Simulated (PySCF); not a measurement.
**Fm⁹⁸⁺ (fermium, charge +98): Hartree-Fock from Schrödinger to Dirac-Coulomb-Breit**

Occupied: 1s1/2. Hartree-Fock calculated with PySCF 2.14 in an uncontracted even-tempered set (15 s from 36 bohr⁻², ratio 2.7; 13 p from 43 bohr⁻², ratio 2.7), Gaussian nucleus throughout. NR is non-relativistic, sf-X2C the spin-free one-electron X2C Hamiltonian, X2C adds the bare one-electron spin-orbit term, X2C-SNSO screens it by Boettger's factors, DC is four-component Dirac-Coulomb, and the Gaunt and Breit terms are added at first order (total energies over the DC spinors, levels after relaxing the spinors in that mean field). QED terms are absent. Levels marked empty are virtual spinors of this ion.

```
   level (eV)         NR     sf-X2C        X2C   X2C-SNSO
        1s1/2  -134338.2  -158706.3  -158706.3  -158706.3
2s1/2 (empty)   -32933.1   -40559.2   -40559.2   -40559.2
2p1/2 (empty)   -32747.2   -35401.9   -40341.6   -40271.5
2p3/2 (empty)   -32747.2   -35401.9   -33821.4   -33835.5
3s1/2 (empty)   -14548.5   -17184.6   -17184.6   -17184.6
```

Where do the four-component calculations put these levels?

1s1/2: DC -158959.7, DC+Gaunt -158521.7, DC+Breit -158521.7; 2s1/2 (empty): DC -40595.0, DC+Gaunt -40541.3, DC+Breit -40548.1; 2p1/2 (empty): DC -40270.2, DC+Gaunt -40159.7, DC+Breit -40172.6; 2p3/2 (empty): DC -33851.4, DC+Gaunt -33806.5, DC+Breit -33819.5; 3s1/2 (empty): DC -17194.8, DC+Gaunt -17180.1, DC+Breit -17182.1 (eV).

| Hamiltonian | E (hartree) | E − E(DC) (hartree) | CPU seconds |
| --- | --- | --- | --- |
| NR | -9935.9404 | 1828.3576 | 0.14 |
| sf-X2C | -11754.9256 | 9.3724 | 0.08 |
| X2C | -11754.9256 | 9.3724 | 0.08 |
| X2C-SNSO | -11754.9256 | 9.3724 | 0.08 |
| DC | -11764.2980 | 0.0000 | 1.6 |
| DC+Gaunt | -11748.1055 | 16.1925 | 2.6 |
| DC+Breit | -11748.1055 | 16.1925 | 27 |

Weight of the small component: 1s1/2 0.156, 2s1/2 0.0397, 2p1/2 0.0397, 2p3/2 0.0333, 3s1/2 0.0170.

Koopmans' value for the highest occupied level at DC+Breit: 158521.7 eV, against an ionisation energy of 158171 ± 6 eV (theoretical estimate listed by NIST; NIST Atomic Spectra Database, ionization energies); the former lacks relaxation, correlation, QED and recoil.

The whole ladder took 32 s of wall time on 1 thread of Intel(R) Xeon(R) 6975P-C (shared host), launched as `OMP_NUM_THREADS=1 python relrun2.py TASK.json OUT` (a driver that calls PySCF for each Hamiltonian).

Dirac-Coulomb iterations, started from the X2C spinors:

```
with_ssss True, with_gaunt False, with_breit False
light speed = 137.03599967994
init E= -11474.9004078337
cycle= 1 E= -11764.2974629112  delta_E= -289  |g|= 6.43  |ddm|= 0.113
cycle= 2 E= -11764.2979700453  delta_E= -0.000507  |g|= 0.00942  |ddm|= 0.000299
cycle= 3 E= -11764.2979700495  delta_E= -4.16e-09  |g|= 1.89e-05  |ddm|= 1.3e-06
```
